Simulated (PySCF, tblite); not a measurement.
Isomers of [C7H7S2]- (charge -1), one GFN2-xTB conformer each. Single-point energies are computed at PBE0/pcSseg-1 (PySCF, gas phase, no added dispersion term), electronic only.

```json
{"SMILES": "[S-]C1(c2cccs2)CC1", "GFN2-xTB relative energy (kcal/mol)": "8.2"}
{"SMILES": "C=CCc1ccsc1[S-]", "GFN2-xTB relative energy (kcal/mol)": "0.0"}
```

Conformers: `[S-:1][C:2]1([c:3]2[cH:4][cH:5][cH:6][s:7]2)[CH2:8][CH2:9]1` (charge -1) with S1–C2–C3–C4 0°; `[CH2:1]=[CH:2][CH2:3][c:4]1[cH:5][cH:6][s:7][c:8]1[S-:9]` (charge -1) with C1–C2–C3–C4 118°, C2–C3–C4–C5 -65°.

Q: What does PBE0/pcSseg-1 give for the same structures?

A: 
```json
{"SMILES": "C=CCc1ccsc1[S-]", "PBE0/pcSseg-1 E (Eh)": "-1066.69213", "PBE0/pcSseg-1 (kcal/mol)": "0.0", "GFN2-xTB (kcal/mol)": "0.0", "point group": "C1"}
{"SMILES": "[S-]C1(c2cccs2)CC1", "PBE0/pcSseg-1 E (Eh)": "-1066.66491", "PBE0/pcSseg-1 (kcal/mol)": "17.1", "GFN2-xTB (kcal/mol)": "8.2", "point group": "Cs"}
```

Both levels put the same isomer lowest. As drawn, the higher has a three-membered ring, which the lower lacks.

Q: What happens when harmonic zero-point energies from GFN2-xTB frequencies are added?

A: 
| SMILES | ZPE (kcal/mol) | electronic (kcal/mol) | with ZPE (kcal/mol) |
| --- | --- | --- | --- |
| C=CCc1ccsc1[S-] | 71.7 | 0.0 | 0.0 |
| [S-]C1(c2cccs2)CC1 | 72.3 | 17.1 | 17.6 |

The zero-point energies span 0.6 kcal/mol. The order is unchanged.

Wall-clock times with 16 atoms in the input: PBE0/pcSseg-1 NMR shielding in PySCF (2 runs), 54 s to 2.5 min each. They ran on one thread of Arm Neoverse N1 or Intel Xeon at 2.5 GHz. Each time covers all that its run computed. The hosts were shared with other jobs.
